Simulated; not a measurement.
Harmonic frequencies (cm⁻¹) at PBE0-D4/def2-TZVP from the program: 69, 157, 200, 215, 324, 452, 549, 731, 799, 819, 910, 1016, 1020, 1041, 1289, 1444, 1669, 2262, 3134, 3162, 3219.

Each molecule was computed in one conformer, which needn't be the lowest.

Question: Which molecule is it?
A. `CO[SiH3]`
B. `C[Si](F)(Cl)[SeH]`
C. `C=C[SiH](F)Br`
D. `C[SiH](O)F`

Answer: C.

Wall times of runs on species here: PBE0-D4/def2-TZVP vibrational analysis (4 runs), 80 s to 5.4 min each. They ran on 2 to 4 threads of AMD EPYC 7R13 or Arm Neoverse N1 (where recorded), plus one NVIDIA H100 GPU for one of the runs. Some shared hosts and GPUs; development build.
